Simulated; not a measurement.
Q: Coulomb parameter of the 4f shell of the neodymium ion Nd3+ in the model configuration [Xe] 4f1.5 5d1.5, as a second difference U = [E(n + 0.25) + E(n - 0.25) - 2 E(n)] / (0.25)^2 with all orbitals relaxed. "Bare": the charge of the atom changes with n. "Screened": the 5d shell takes up the change at fixed total charge, which measures U(4f,4f) + U(5d,5d) - 2 U(4f,5d). All-electron calculation, scalar-relativistic Kohn-Sham, PBEsol, spin-unpolarised, spherical densities, finite nucleus; Fermi nuclear charge, rms radius 4.9123 fm. Program: a radial shooting solver on a logarithmic mesh with Libxc functionals. Estimate both.

A: U(bare) = 19.309 eV, U(screened by 5d) = 5.709 eV, against the Slater integral F0(4f,4f) = 28.304 eV with frozen orbitals.

Run times: 5 timed runs behind this took 0.14 s of wall time each, on one thread (processor not recorded).
